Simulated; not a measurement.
Results of a calculation; reference values are marked as such.
All-electron atom: Cm58+ in [Kr] 4d2. Level of theory: scalar-relativistic Kohn-Sham, BLYP, spin-polarised, spherical densities, finite nucleus; open shells are filled with parallel spins first (spin-orbit coupling, left out, can overturn this in heavy ions); Fermi nuclear charge, rms radius 5.8153 fm (a radial shooting solver on a logarithmic mesh with Libxc functionals).

Normalised radial functions P(r) = r R(r), r in bohr:

```
   r/bohr * 4p up, o 4d up (the largest magnitude, 2.22, reaches the edge; | marks zero, & curves that meet)
 0.001523                             &
 0.001703                             &
 0.001921                             o*
 0.002165                             o*
 0.002442                             o*
 0.002753                             o*
 0.003104                             o*
 0.003472                             o*
 0.003914                             o *
 0.004413                             o *
 0.004976                             o *
  0.00561                             o  *
 0.006326                             o  *
 0.007132                             o   *
 0.007978                             o   *
 0.008995                             o    *
  0.01014                             o     *
  0.01143                             |o     *
  0.01289                             |o      *
  0.01454                             |o       *
  0.01626                             |o       *
  0.01833                             | o       *
  0.02067                             | o        *
   0.0233                             |  o        *
  0.02628                             |   o       *
  0.02963                             |    o      *
  0.03314                             |     o     *
  0.03736                             |       o *
  0.04212                             |       *o
   0.0475                             |    *     o
  0.05355                             | *          o
  0.06038                           * |              o
  0.06753                       *     |               o
  0.07614                  *          |                o
  0.08585               *             |                o
   0.0968             *               |               o
   0.1091            *                |            o
   0.1231              *              |        o
   0.1387                   *         |   o
   0.1552                         * o |
    0.175                    o        |   *
   0.1973             o               |           *
   0.2224        o                    |                   *
   0.2508    o                        |                        *
   0.2828   o                         |                          *
   0.3163    o                        |                         *
   0.3566        o                    |                     *
   0.4021            o                |                *
   0.4533                 o           |           *
   0.5111                      o      |      *
   0.5763                         o   |   *
   0.6446                           o | *
   0.7268                            o|*
   0.8195                             &
   0.9239                             &
```

4p up: eigenvalue -3990.3 eV, 2 radial nodes at r = 0.0568, 0.165 bohr, <r> = 0.289 bohr, 90 % of the charge inside 0.412 bohr. 4d up: eigenvalue -3605.0 eV, 1 radial node at r = 0.150 bohr, <r> = 0.287 bohr, 90 % of the charge inside 0.416 bohr.

The calculation behind this took 0.21 s on one thread (processor not recorded).
